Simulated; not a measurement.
A set of 12 reactions (isomerisation), with CCSD(T)/CBS values in kJ/mol:

| reaction | ΔE |
| --- | --- |
| `OC(=S)OC[SiH3]` → `O[Si]1(S)CCO1` | -382.1 |
| `C=C[SiH2]BN` → `CN1CB[SiH2]1` | 162.7 |
| `CC(=O)O[SiH3]` → `C1OC[SiH2]O1` | 95.8 |
| `[SiH3]C1B[SiH2][SiH2]1` → `C[SiH2][SiH]1B[SiH2]1` | 74.8 |
| `COC#CN` → `NCC=C=O` | -172.9 |
| `[BH2][Sb]([CH3])[CH3]` → `CB[CH2][SbH2]` | -60.1 |
| `N[SiH](F)CO` → `NC(F)O[SiH3]` | 174.9 |
| `OC/C=C/Cl` → `ClC1CCO1` | 21.7 |
| `ClBC1CO1` → `OB1CC1Cl` | -52.1 |
| `C=NB(N)O` → `NB1NCO1` | 30.6 |
| `OCC1CO1` → `C=COCO` | -36.8 |
| `CC(F)[BH][AlH2]` → `C[BH][Al]([CH3])[F]` | -301.0 |

Computed with an electronic-structure code on PBE0-D4/def2-TZVP structures; ΔE is electronic, products minus reactants. CBS: MP2 limit from def2 TZ/QZ plus the TZ coupled-cluster correction, frozen cores. Functionals use def2-TZVPP. B3LYP here is the variant with VWN-RPA as its local correlation; programs differ in this. Elements past krypton have def2 core potentials. For Sb outer-core shells are correlated without core-valence functions, which leaves a few kJ/mol of doubt a bond. Each species was taken in one conformer, which may not be the lowest. Close contacts that the SMILES don't draw, and that count in the energies: Al···F 2.07 Å in `CC(F)[BH][AlH2]`.

Give the mean, mean absolute and largest difference (level minus CCSD(T)/CBS, kJ/mol) for: r2SCAN-D4, PBE0-D4, ωB97M-V, B2PLYP, PBE, r2SCAN, B3LYP, HF/def2-TZVPP, MP2/def2-TZVPP, CCSD/def2-TZVPP, HF/def2-QZVPP, MP2/def2-QZVPP, HF/CBS(def2), MP2/CBS(def2). (Best estimate.)

The program gave:
| level | mean | mean absolute | largest |
| --- | --- | --- | --- |
| r2SCAN-D4 | -1.7 | 8.3 | 20.4 |
| PBE0-D4 | -4.2 | 9.7 | -17.3 |
| ωB97M-V | -1.5 | 6.7 | -12.4 |
| B2PLYP | 1.7 | 6.1 | 21.0 |
| PBE | -0.8 | 11.4 | 42.0 |
| r2SCAN | -1.7 | 8.3 | 21.0 |
| B3LYP | 2.8 | 10.3 | 36.4 |
| HF/def2-TZVPP | 5.0 | 11.1 | 23.6 |
| MP2/def2-TZVPP | -1.4 | 5.1 | -11.0 |
| CCSD/def2-TZVPP | -0.2 | 2.7 | -8.7 |
| HF/def2-QZVPP | 4.9 | 10.6 | 23.3 |
| MP2/def2-QZVPP | -1.6 | 5.8 | -14.2 |
| HF/CBS(def2) | 4.9 | 10.6 | 23.2 |
| MP2/CBS(def2) | -1.7 | 6.6 | -16.4 |

The largest T1 diagnostic in the set is 0.015, for `OC(=S)OC[SiH3]` (customary mark 0.02).

CCSD(T)/CBS is a level of theory with its own doubt, and the functionals carry their triple-zeta basis error, so these figures describe this set and don't rank the functionals.

Wall times of runs on species here (9 to 14 atoms): PBE0-D4/def2-TZVPP single point (24 runs), 1.3 to 6 s each on 2 to 4 threads, plus one NVIDIA H100 GPU for 2 of the runs; B97M-V/def2-TZVPP single point (14 runs), 3.4 to 15 s each on 2 to 4 threads; PBE0-D4/def2-TZVP relaxation (24 runs), 12 s to 2.2 min each on 2 to 4 threads, plus one NVIDIA H100 GPU for 2 of the runs; PBE0-D4/def2-TZVP vibrational analysis (14 runs), 67 s to 3.3 min each on 2 to 4 threads. They ran on various AMD EPYC, Arm Neoverse and Intel Xeon processors (where recorded). Some hosts and some GPUs were shared, and the program was a development build.
